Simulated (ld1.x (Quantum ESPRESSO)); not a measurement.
**u(r) = r·R(r): atom against pseudo-atom (Pu)**

Columns: radius, all-electron u(r) and pseudo u(r) of the 5f shell (level -2.91 eV) of plutonium in the configuration [Rn] 5f6 6d0 7s1.5 7p0.5; LDA (PZ), scalar-relativistic, TM semilocal scheme, ld1.x (Quantum ESPRESSO) 7.5.

| r (bohr) | all-electron | pseudo |
| --- | --- | --- |
| 0.185 | 0.4152 | -0.0150 |
| 0.370 | 0.1580 | -0.1731 |
| 0.555 | -0.4178 | -0.5107 |
| 0.740 | -0.7667 | -0.7964 |
| 0.925 | -0.8872 | -0.8972 |
| 1.110 | -0.8781 | -0.8789 |
| 1.295 | -0.8111 | -0.8111 |
| 1.480 | -0.7246 | -0.7246 |
| 1.665 | -0.6367 | -0.6367 |
| 1.850 | -0.5552 | -0.5552 |
| 2.035 | -0.4828 | -0.4828 |
| 2.220 | -0.4197 | -0.4197 |
| 2.405 | -0.3654 | -0.3654 |
| 2.590 | -0.3188 | -0.3188 |
| 2.775 | -0.2789 | -0.2789 |
| 2.960 | -0.2447 | -0.2447 |
| 3.145 | -0.2154 | -0.2154 |
| 3.330 | -0.1901 | -0.1901 |
| 3.515 | -0.1683 | -0.1683 |
| 3.700 | -0.1494 | -0.1494 |
| 3.885 | -0.1330 | -0.1330 |
| 4.070 | -0.1186 | -0.1186 |
| 4.255 | -0.1060 | -0.1060 |
| 4.440 | -0.0949 | -0.0949 |
| 4.625 | -0.0851 | -0.0851 |
| 4.810 | -0.0764 | -0.0764 |

**Question.** How many radial nodes do the two functions have?

**Answer.** The all-electron 5f function has n − l − 1 = 1; the pseudo-wave has 0, since the states of the same l below it are removed with the core.

**Question.** At about which radius was the pseudo-wave matched?

**Answer.** 1.30 bohr, where the columns begin to agree (steps of 0.18 bohr).

**Question.** Is the pseudo-wave norm-conserving?

**Answer.** Yes: the TM semilocal scheme keeps the norm inside the radius equal to the all-electron one, which fixes the energy derivative of the logarithmic derivative at the level.

The calculation behind this took 3.9 s of wall time on one thread (processor not recorded).
